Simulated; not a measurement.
A set of 12 reactions (bond dissociation), with CCSD(T)/CBS values in kJ/mol:

```
                                          reaction     ΔE
`[CH3][GeH2][C](=O)O` → `O=[C]O`• + `[CH3][GeH2]`•  338.7
              `O[Si](O)(F)Cl` → Cl• + `O[Si](O)F`•  506.4
                    `COB(O)S` → `O[B]S`• + `C[O]`•  585.7
                   `ClC(Br)Br` → Br• + `Cl[CH]Br`•  280.8
  `O[Si](O)(F)[SiH2]F` → F• + `O[Si](O)(F)[SiH2]`•  625.5
            `FB([SiH3])Br` → `F[B]Br`• + `[SiH3]`•  372.7
                       `O[SiH3]` → H• + `O[SiH2]`•  411.8
    `C[SiH2]O[SiH3]` → `[CH3]`• + `[SiH2]O[SiH3]`•  407.3
           `C[Si](O)(F)F` → `[OH]`• + `C[Si](F)F`•  601.9
                   `COC(=O)C(=O)OC` → 2 `CO[C]=O`•  376.8
    `[NH2][SnH]([F])[Cl]` → F• + `[NH2][SnH][Cl]`•  504.6
                          `F[SiH]` → F• + `[SiH]`•  612.4
```

Computed with an electronic-structure code on PBE0-D4/def2-TZVP structures; ΔE is electronic, products minus reactants. CCSD(T)/CBS adds triple-zeta CCSD(T) − MP2 to the extrapolated MP2 energy (def2 sets, frozen cores). Small cases extrapolate CCSD(T) itself. Functionals use def2-TZVPP. B3LYP here is the variant with VWN-RPA as its local correlation; programs differ in this. No spin–orbit coupling; open shells (•) take unrestricted orbitals. Spin–orbit coupling would lower the free atoms: a little for Cl, F; clearly for Br. Elements past krypton have def2 core potentials. Bonds to Br, Ge, Sn are less sure, by a few kJ/mol each and by 10 to 20 or more in all where they break to atoms, as the def2 sets lack core-valence functions. Scalar relativity is left out up to krypton. Each species was taken in one conformer, which may not be the lowest.

(1) Give the mean, mean absolute and largest difference (level minus CCSD(T)/CBS, kJ/mol) for: r2SCAN-D4, ωB97X-V, ωB97M-V, B2PLYP, r2SCAN, B3LYP, HF/def2-TZVPP, SCS-MP2/def2-TZVPP, CCSD/def2-TZVPP, CCSD(T)/def2-TZVPP, HF/def2-QZVPP, MP2/def2-QZVPP, HF/CBS(def2), CCSD/CBS(def2). (Estimate.)

The largest T1 diagnostic in the set is 0.034, for `[SiH]`• (customary mark 0.045).

CCSD(T)/CBS is a level of theory with its own doubt, and the functionals carry their triple-zeta basis error, so these figures describe this set and don't rank the functionals.

Results:

(1) Computed: 
| level | mean | mean absolute | largest |
| --- | --- | --- | --- |
| r2SCAN-D4 | -27.9 | 27.9 | -45.2 |
| ωB97X-V | -6.6 | 7.5 | -19.0 |
| ωB97M-V | -3.7 | 6.5 | -18.6 |
| B2PLYP | -20.6 | 20.6 | -28.7 |
| r2SCAN | -29.3 | 29.3 | -47.4 |
| B3LYP | -33.5 | 33.5 | -48.4 |
| HF/def2-TZVPP | -132.4 | 132.4 | -183.1 |
| SCS-MP2/def2-TZVPP | -0.3 | 4.5 | 12.2 |
| CCSD/def2-TZVPP | -22.8 | 22.8 | -35.6 |
| CCSD(T)/def2-TZVPP | -14.5 | 14.5 | -24.4 |
| HF/def2-QZVPP | -132.0 | 132.0 | -179.0 |
| MP2/def2-QZVPP | 14.9 | 17.7 | 31.8 |
| HF/CBS(def2) | -132.0 | 132.0 | -178.4 |
| CCSD/CBS(def2) | -8.4 | 8.4 | -15.3 |

Wall times of runs on species here (2 to 14 atoms): PBE0-D4/def2-TZVPP single point (29 runs), 0.35 to 8 s each on 2 to 4 threads, plus one NVIDIA H100 GPU for one of the runs; B97M-V/def2-TZVPP single point (25 runs), 0.96 to 24 s each on 2 to 4 threads, plus one NVIDIA H100 GPU for one of the runs; MP2/def2-QZVPP single point (18 runs), 3.4 to 40 s each on 2 to 4 threads, plus one NVIDIA H100 GPU for 2 of the runs; PBE0-D4/def2-TZVP vibrational analysis (25 runs), 2.7 s to 6.1 min each on 2 to 4 threads, plus one NVIDIA H100 GPU for one of the runs. They ran on various AMD EPYC, Arm Neoverse and Intel Xeon processors (where recorded). Some hosts and some GPUs were shared with other jobs. The program was a development build.
